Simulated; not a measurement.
Input (RI-MP2/def2-TZVPP): A basis named .json is the Basis Set Exchange file of that set.

Input:
```yaml
crystal:
  periodic: [false, false, false]
  atoms:
    - {symbol: Ba, position_ang: [0.00000000, 0.00000000, 0.00000000]}
    - {symbol: Cl, position_ang: [0.00000000, 0.00000000, 2.82146762]}
    - {symbol: Cl, position_ang: [-0.00000000, -0.00000000, -2.82146762]}
basis:
  gaussian:
    orbitals: def2-TZVPP
    fitting: {mean_field: def2-universal-jkfit, correlation: def2-TZVPP-RIFIT.json}
magnetization: {spin_polarized: true, initial_magnetization: 2}
correlation: {method: mp2, electrons: outside_noble_gas}
```

Output:

```
WARN dft: RAYON_NUM_THREADS=1 ignored (pool sized by the plan → 1); use --threads N
Functional definition: HF
integrals: 0.05 GiB planned
386 factors; integrals over basis functions are off by at most 1.4e0 eV
355 factors; integrals over basis functions are off by at most 7.9e-1 eV
mean field: 0.28 GiB planned
mean field evaluation 1: about -25690.6376 eV, gradient 8.9e0 eV
mean field evaluation 2: about -25691.3803 eV, gradient 3.9e0 eV
mean field evaluation 4: about -25691.5148 eV, gradient 4.6e-1 eV
mean field evaluation 8: about -25691.5193 eV, gradient 1.8e-2 eV
mean field evaluation 16: about -25691.5193 eV, gradient 2.6e-5 eV
mean field evaluation 32: about -25692.0246 eV, gradient 1.7e-6 eV
mean field evaluation 64: about -25692.0244 eV, gradient 1.9e-1 eV
mean field evaluation 96: about -25691.2608 eV, gradient 3.3e0 eV
mean field evaluation 128: about -25691.1065 eV, gradient 1.8e-2 eV
mean field -25692.02463624 eV, -944.1644907021 hartree, gradient 1.4e-6 eV, S^2 2.010396; 21 other end points of the search recorded, 0 dependent functions left out
14 core orbitals not correlated, not the lowest: weight in the atoms' cores, before any rotation towards them, 0.726 or more for the frozen orbitals, at most 0.223 for the correlated occupied ones
reference -25692.02463624 eV, -944.1644907021 hartree; 9, 7 occupied and 101, 103 virtual orbitals, 355 factors
second order -9.94783004 eV of doubles, -0.00000000 eV of singles
Total energy: -25701.97246628 eV, -944.5300667132 hartree
```
